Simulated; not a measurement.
The same ligand exchange along the group B, Al, Ga, In.

Program: an electronic-structure code. Geometries: PBE0-D4/def2-TZVP. ΔE: electronic, gas phase. CCSD(T)/CBS is the MP2 limit (def2-TZVPP, def2-QZVPP) plus CCSD(T) − MP2 in def2-TZVPP, frozen cores. This one scheme is used for every species. Functionals use def2-TZVPP. Elements past krypton have def2 core potentials. For Ga, In outer-core shells are correlated without core-valence functions, which leaves a few kJ/mol of doubt a bond. Scalar relativity is left out up to krypton. One conformer a species, not always the lowest.

| reaction | B2PLYP (eV) | PBE0-D4 (eV) | CCSD(T)/CBS(def2) (eV) |
| --- | --- | --- | --- |
| `SB(Cl)Cl` + CH₃SH → `CSB(Cl)Cl` + H₂S | -0.09 | -0.11 | -0.12 |
| `[SH][Al]([Cl])[Cl]` + CH₃SH → `C[S][Al]([Cl])[Cl]` + H₂S | 0.07 | 0.05 | 0.04 |
| `[SH][Ga]([Cl])[Cl]` + CH₃SH → `C[S][Ga]([Cl])[Cl]` + H₂S | 0.02 | 0.00 | -0.02 |
| `[SH][In]([Cl])[Cl]` + CH₃SH → `C[S][In]([Cl])[Cl]` + H₂S | 0.04 | 0.03 | 0.01 |

Largest T1 diagnostic: 0.013, for `[SH][In]([Cl])[Cl]`.

Wall-clock times of runs on species here: PBE0-D4/def2-TZVP vibrational analysis (10 runs), 2.9 s to 4.3 min each. They ran on 2 to 4 threads of various AMD EPYC, Arm Neoverse and Intel Xeon processors (where recorded). Some shared hosts; development build.
